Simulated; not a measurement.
Start from `[I][GaH][CH]1CO1` and change one atom or group to get `FC1CO1`.

PBE0-D4/def2-TZVP geometries, multiplicity 1. Each molecule was computed in one conformer, which needn't be the lowest.

Elements past krypton have def2 core potentials. Scalar relativity is left out up to krypton. Spin–orbit coupling is left out; it splits and shifts lone-pair levels of the heavy atoms by tenths of an eV.

```csv
property,`[I][GaH][CH]1CO1`
HOMO energy (B3LYP/def2-TZVPP) / eV,-7.13
LUMO energy (PBE0/def2-TZVPP) / eV,-1.87
HOMO–LUMO gap (PBE0/def2-TZVPP) / eV,5.50
HOMO–LUMO gap (PBE/def2-TZVPP) / eV,3.47
HOMO energy (PBE/def2-TZVPP) / eV,-6.09
size of the dipole moment (PBE/def2-TZVPP) / D,2.46
```

Problem. What does the change do to each property? (Estimate.)

Solution. Computed: 
```
                                      property  `FC1CO1`  shift
           HOMO energy (B3LYP/def2-TZVPP) / eV     -8.45  -1.32
            LUMO energy (PBE0/def2-TZVPP) / eV      1.72   3.59
          HOMO–LUMO gap (PBE0/def2-TZVPP) / eV     10.42   4.92
           HOMO–LUMO gap (PBE/def2-TZVPP) / eV      7.72   4.25
             HOMO energy (PBE/def2-TZVPP) / eV     -7.01  -0.92
size of the dipole moment (PBE/def2-TZVPP) / D      2.02  -0.44
```

With PBE0 the HOMO falls by 1.33 eV and the LUMO rises by 3.59 eV, so the gap widens by about 4.92 eV. PBE moves the HOMO by -0.92 eV and ωB97M-V by -1.62 eV. The zero-point energy changes by -12.2 kJ/mol with -6 modes. Dipoles are sizes alone; their direction can turn.

Positive LUMOs are unbound, so they and the gaps depend on the basis.

B3LYP here is the variant with VWN-RPA as its local correlation; programs differ in this.

Wall-clock times of runs on species here (7 to 9 atoms): PBE0-D4/def2-TZVPP single point (2 runs), 3.1 to 4.4 s each; B97M-V/def2-TZVPP single point (2 runs), 10 to 13 s each; wB97M-V/def2-TZVPP single point (2 runs), 12 to 16 s each; PBE0-D4/def2-TZVP relaxation (2 runs), 21 s to 1.8 min each; PBE0-D4/def2-TZVP vibrational analysis (2 runs), 99 s to 3.2 min each. They ran on 2 to 4 threads of Arm Neoverse V1 (where recorded). Some hosts were shared, and the program was a development build.
